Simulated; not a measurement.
Relaxation of [SiH3Cl]+ (intended: bonds Si1–Cl2, Si1–H3, Si1–H4, Si1–H5; every atom displaced at random, sigma 0.40 A). Method: PBE-D3(BJ)/def2-TZVP, unrestricted.

Input:
```yaml
crystal:
  periodic: [false, false, false]
  atoms:
    - { symbol: Si, position_ang: [-0.3916, -0.0034, -0.5882] }
    - { symbol: Cl, position_ang: [2.1447, 0.6828, -0.0207] }
    - { symbol: H, position_ang: [-0.1707, -1.1657, -0.8398] }
    - { symbol: H, position_ang: [-0.5944, 0.909, -0.9037] }
    - { symbol: H, position_ang: [-0.988, -0.4227, 2.3524] }
basis:
  gaussian: { orbitals: def2-TZVP }
hamiltonian:
  xc: pbe
  dispersion: d3bj
total_charge: 1
magnetization:
  spin_polarized: true
  initial_magnetization: 1
relax:
  f_tol: 0.004
  max_steps: 150
  escape_saddle: false
```

Output:

```
[...]
the calculation of the forces begins
reference -20430.01472974 eV, -750.7891933566 hartree; 17, 16 occupied and 75, 76 virtual orbitals, 640 factors
relax step   6: F+E_penalty+E_count = -20430.11044896 eV  Δ(F+E_penalty+E_count) = -1.301e-1 eV  max|allowed force component| = 4.146e-1 eV/Å  Δτ_max = 0.1989 Å  (30 SCF iters, accepted)
these checks for a lower state are left out or cut short: starts, cluster_reference, orbital_swaps, neighbouring_geometries, increment
integrals: 0.02 GiB planned
640 factors; their error is unknown
mean field: 0.24 GiB planned
mean field -20430.14058681 eV, -750.7938185186 hartree, gradient 1.8e-5 eV, S^2 0.753660; 0 other end points of the search recorded, 0 dependent functions left out
the calculation of the forces begins
reference -20430.14062342 eV, -750.7938198640 hartree; 17, 16 occupied and 75, 76 virtual orbitals, 640 factors
relax step   7: F+E_penalty+E_count = -20430.23858352 eV  Δ(F+E_penalty+E_count) = -1.281e-1 eV  max|allowed force component| = 4.931e-1 eV/Å  Δτ_max = 0.1965 Å  (30 SCF iters, accepted)
these checks for a lower state are left out or cut short: starts, cluster_reference, orbital_swaps, neighbouring_geometries, increment
integrals: 0.02 GiB planned
640 factors; their error is unknown
mean field: 0.24 GiB planned
mean field -20430.29965559 eV, -750.7996641883 hartree, gradient 7.0e-5 eV, S^2 0.756143; 0 other end points of the search recorded, 0 dependent functions left out
the calculation of the forces begins
reference -20430.29969080 eV, -750.7996654826 hartree; 17, 16 occupied and 75, 76 virtual orbitals, 640 factors
relax step   8: F+E_penalty+E_count = -20430.39486851 eV  Δ(F+E_penalty+E_count) = -1.563e-1 eV  max|allowed force component| = 5.152e-1 eV/Å  Δτ_max = 0.1952 Å  (31 SCF iters, accepted)
these checks for a lower state are left out or cut short: starts, cluster_reference, orbital_swaps, neighbouring_geometries, increment
integrals: 0.02 GiB planned
640 factors; their error is unknown
mean field: 0.24 GiB planned
mean field evaluation 128: about -20430.4309 eV, gradient 7.3e-6 eV
mean field -20430.43088602 eV, -750.8044868179 hartree, gradient 6.0e-5 eV, S^2 0.755198; 0 other end points of the search recorded, 0 dependent functions left out
the calculation of the forces begins
reference -20430.43092028 eV, -750.8044880769 hartree; 17, 16 occupied and 75, 76 virtual orbitals, 640 factors
relax step   9: F+E_penalty+E_count = -20430.51254677 eV  Δ(F+E_penalty+E_count) = -1.177e-1 eV  max|allowed force component| = 5.004e-1 eV/Å  Δτ_max = 0.1911 Å  (34 SCF iters, accepted)
these checks for a lower state are left out or cut short: starts, cluster_reference, orbital_swaps, neighbouring_geometries, increment
integrals: 0.02 GiB planned
640 factors; their error is unknown
mean field: 0.24 GiB planned
mean field -20430.49704506 eV, -750.8069181177 hartree, gradient 1.4e-5 eV, S^2 0.754415; 0 other end points of the search recorded, 0 dependent functions left out
the calculation of the forces begins
reference -20430.49707936 eV, -750.8069193781 hartree; 17, 16 occupied and 75, 76 virtual orbitals, 640 factors
relax step  10: F+E_penalty+E_count = -20430.57849154 eV  Δ(F+E_penalty+E_count) = -6.594e-2 eV  max|allowed force component| = 6.179e-1 eV/Å  Δτ_max = 0.1438 Å  (34 SCF iters, accepted)
these checks for a lower state are left out or cut short: starts, cluster_reference, orbital_swaps, neighbouring_geometries, increment
integrals: 0.02 GiB planned
640 factors; their error is unknown
mean field: 0.24 GiB planned
mean field -20430.52118610 eV, -750.8078052845 hartree, gradient 6.8e-5 eV, S^2 0.753805; 0 other end points of the search recorded, 0 dependent functions left out
the calculation of the forces begins
reference -20430.52122044 eV, -750.8078065464 hartree; 17, 16 occupied and 75, 76 virtual orbitals, 640 factors
relax step  11: F+E_penalty+E_count = -20430.60289778 eV  Δ(F+E_penalty+E_count) = -2.441e-2 eV  max|allowed force component| = 2.743e-1 eV/Å  Δτ_max = 0.1758 Å  (33 SCF iters, accepted)
these checks for a lower state are left out or cut short: starts, cluster_reference, orbital_swaps, neighbouring_geometries, increment
integrals: 0.02 GiB planned
640 factors; their error is unknown
mean field: 0.24 GiB planned
mean field -20430.52912698 eV, -750.8080971064 hartree, gradient 2.2e-5 eV, S^2 0.753998; 0 other end points of the search recorded, 0 dependent functions left out
the calculation of the forces begins
reference -20430.52916127 eV, -750.8080983666 hartree; 17, 16 occupied and 75, 76 virtual orbitals, 640 factors
relax step  12: F+E_penalty+E_count = -20430.61079490 eV  Δ(F+E_penalty+E_count) = -7.897e-3 eV  max|allowed force component| = 5.798e-2 eV/Å  Δτ_max = 0.0378 Å  (31 SCF iters, accepted)
these checks for a lower state are left out or cut short: starts, cluster_reference, orbital_swaps, neighbouring_geometries, increment
integrals: 0.02 GiB planned
640 factors; their error is unknown
mean field: 0.24 GiB planned
mean field -20430.52979778 eV, -750.8081217580 hartree, gradient 6.7e-5 eV, S^2 0.753865; 0 other end points of the search recorded, 0 dependent functions left out
the calculation of the forces begins
reference -20430.52983204 eV, -750.8081230168 hartree; 17, 16 occupied and 75, 76 virtual orbitals, 640 factors
relax step  13: F+E_penalty+E_count = -20430.61152156 eV  Δ(F+E_penalty+E_count) = -7.267e-4 eV  max|allowed force component| = 3.592e-2 eV/Å  Δτ_max = 0.0202 Å  (29 SCF iters, accepted)
these checks for a lower state are left out or cut short: starts, cluster_reference, orbital_swaps, neighbouring_geometries, increment
integrals: 0.02 GiB planned
640 factors; their error is unknown
mean field: 0.24 GiB planned
mean field evaluation 160: about -20430.5299 eV, gradient 1.2e-5 eV
mean field -20430.52986584 eV, -750.8081242589 hartree, gradient 1.2e-5 eV, S^2 0.753901; 0 other end points of the search recorded, 0 dependent functions left out
the calculation of the forces begins
reference -20430.52990010 eV, -750.8081255182 hartree; 17, 16 occupied and 75, 76 virtual orbitals, 640 factors
relax step  14: F+E_penalty+E_count = -20430.61161129 eV  Δ(F+E_penalty+E_count) = -8.973e-5 eV  max|allowed force component| = 1.993e-2 eV/Å  Δτ_max = 0.0044 Å  (28 SCF iters, accepted)
these checks for a lower state are left out or cut short: starts, cluster_reference, orbital_swaps, neighbouring_geometries, increment
integrals: 0.02 GiB planned
640 factors; their error is unknown
mean field: 0.24 GiB planned
mean field -20430.52990984 eV, -750.8081258760 hartree, gradient 1.8e-5 eV, S^2 0.753891; 0 other end points of the search recorded, 0 dependent functions left out
the calculation of the forces begins
reference -20430.52994410 eV, -750.8081271351 hartree; 17, 16 occupied and 75, 76 virtual orbitals, 640 factors
relax step  15: F+E_penalty+E_count = -20430.61164335 eV  Δ(F+E_penalty+E_count) = -3.206e-5 eV  max|allowed force component| = 4.083e-3 eV/Å  Δτ_max = 0.0017 Å  (25 SCF iters, accepted)
these checks for a lower state are left out or cut short: starts, cluster_reference, orbital_swaps, neighbouring_geometries, increment
integrals: 0.02 GiB planned
640 factors; their error is unknown
mean field: 0.24 GiB planned
mean field -20430.52991176 eV, -750.8081259465 hartree, gradient 2.3e-5 eV, S^2 0.753891; 0 other end points of the search recorded, 0 dependent functions left out
the calculation of the forces begins
reference -20430.52994602 eV, -750.8081272057 hartree; 17, 16 occupied and 75, 76 virtual orbitals, 640 factors
relax step  16: F+E_penalty+E_count = -20430.61164399 eV  Δ(F+E_penalty+E_count) = -6.348e-7 eV  max|allowed force component| = 8.249e-4 eV/Å  Δτ_max = 0.0003 Å  (21 SCF iters, accepted)
integrals: 0.02 GiB planned
640 factors; their error is unknown
mean field: 0.24 GiB planned
mean field evaluation 192: about -20430.5092 eV, gradient 1.6e0 eV
mean field -20430.52991176 eV, -750.8081259465 hartree, gradient 2.3e-5 eV, S^2 0.753891; 4 other end points of the search recorded, 0 dependent functions left out
the calculation of the forces begins
reference -20430.52994602 eV, -750.8081272057 hartree; 17, 16 occupied and 75, 76 virtual orbitals, 640 factors
Total energy: -20430.61167825 eV, -750.8111308096 hartree
Atom 0 at    -0.171453    -0.045591    -0.216699 Å, force     0.000508     0.000278    -0.000123 eV/Å
Atom 1 at     1.749928     0.495329     0.286712 Å, force    -0.000825    -0.000360    -0.000246 eV/Å
Atom 2 at    -0.267296    -1.430668    -0.744228 Å, force     0.000178     0.000178    -0.000113 eV/Å
Atom 3 at    -0.988137     1.094474    -0.705744 Å, force     0.000156    -0.000270     0.000120 eV/Å
Atom 4 at    -0.323043    -0.113544     1.379960 Å, force    -0.000018     0.000174     0.000362 eV/Å
Dipole moment:    -0.531971    -0.151153    -0.050634 e Å
```

Vibrations at the relaxed geometry, end of the output:

```
integrals: 0.02 GiB planned
640 factors; their error is unknown
mean field: 0.24 GiB planned
mean field -20430.52989513 eV, -750.8081253355 hartree, gradient 1.3e-6 eV, S^2 0.753874; 0 other end points of the search recorded, 0 dependent functions left out
the calculation of the forces begins
reference -20430.52992929 eV, -750.8081265908 hartree; 17, 16 occupied and 75, 76 virtual orbitals, 640 factors
Total energy: -20430.61167943 eV, -750.8111308529 hartree
Atom 0 at    -0.171453    -0.045591    -0.216699 Å, force     0.000481     0.000254    -0.000077 eV/Å
Atom 1 at     1.749928     0.495329     0.286712 Å, force    -0.000765    -0.000346    -0.000248 eV/Å
Atom 2 at    -0.267296    -1.430668    -0.744228 Å, force     0.000178     0.000172    -0.000134 eV/Å
Atom 3 at    -0.988137     1.094474    -0.705744 Å, force     0.000140    -0.000258     0.000103 eV/Å
Atom 4 at    -0.323043    -0.113544     1.379960 Å, force    -0.000033     0.000178     0.000355 eV/Å
Dipole moment:    -0.531969    -0.151151    -0.050635 e Å
Vibrations: 366.19 473.98 488.87 561.30 654.01 863.67 1586.28 2186.30 2221.81 cm⁻¹, zero-point energy 0.582875 eV
```

Outcome: the intended bonds are there; minimum. <S²> = 0.75. Bonds are judged by distance (1.2 times the sum of covalent radii, 1.32 for bridging hydrogen, 1.5 where pieces are held stiffly; atoms across a flat four-ring of two O, N, S or halogen bridges, and doubly bridged s-block atoms, are not joined).
